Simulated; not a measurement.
Results of a calculation; reference values are marked as such.
All-electron atom: I4+ in [Kr] 4d10 5s2 6p1 (not the ground configuration).

Level of theory: scalar-relativistic Kohn-Sham, r2SCAN, spin-polarised, spherical densities, finite nucleus; open shells are filled with parallel spins first (spin-orbit coupling, left out, can overturn this in heavy ions); meta-GGA in the generalised Kohn-Sham scheme; Fermi nuclear charge, rms radius 4.75 fm (a radial shooting solver on a logarithmic mesh with Libxc functionals).

Energy parts (hartree):
| part | energy |
|---|---|
| total | -7112.51651 |
| kinetic | 7465.93398 |
| electron-nucleus | -17117.60966 |
| Hartree | 2719.14710 |
| exchange-correlation | -179.98793 |

Orbitals (lengths in bohr, moments of r in powers of bohr):
orbital  occ.  eigenvalue (hartree)   <1/r>      <r>     <r^2>
1s up       1             -1216.185   56.83  0.02723  0.001005
1s down     1             -1216.184   56.83  0.02723  0.001005
2s up       1             -190.1405   13.04   0.1171   0.01619
2s down     1             -190.1404   13.04   0.1171   0.01619
2p up       3             -170.7414   12.46   0.1025   0.01283
2p down     3             -170.7408   12.46   0.1025   0.01283
3s up       1             -40.13479   4.683   0.3134    0.1123
3s down     1             -40.13431   4.683   0.3134    0.1123
3p up       3             -33.80645   4.446   0.3116    0.1126
3p down     3             -33.80582   4.446   0.3116    0.1126
3d up       5             -24.34442   4.200   0.2885   0.09851
3d down     5             -24.34378   4.200   0.2885   0.09851
4s up       1              -8.67180   1.881   0.7403    0.6184
4s down     1              -8.67018   1.881   0.7403    0.6184
4p up       3              -6.67582   1.725   0.7908    0.7116
4p down     3              -6.67413   1.725   0.7907    0.7113
4d up       5              -3.74604   1.454   0.9092    0.9623
4d down     5              -3.74305   1.455   0.9084    0.9607
5s down     1              -2.26684  0.7466    1.757     3.447
5s up       1              -2.26574  0.7518    1.748     3.413
6p up       1              -0.85055  0.3232    4.009     17.77

The highest occupied level is 6p up at -23.145 eV. The density falls to 0.001 e/bohr^3 at r = 4.76 bohr. Spin moment in Bohr magnetons: 1. Summed over all electrons, <r^2> = 41.75 bohr^2, which gives a Langevin (diamagnetic) susceptibility term of -33.1 x 10^-6 cm^3/mol.

Run on one thread of a shared host, so times are rough (Intel(R) Xeon(R) Platinum 8488C): 0.29 s of CPU time, 0.32 s wall, 17 iterations on 2228 mesh points.
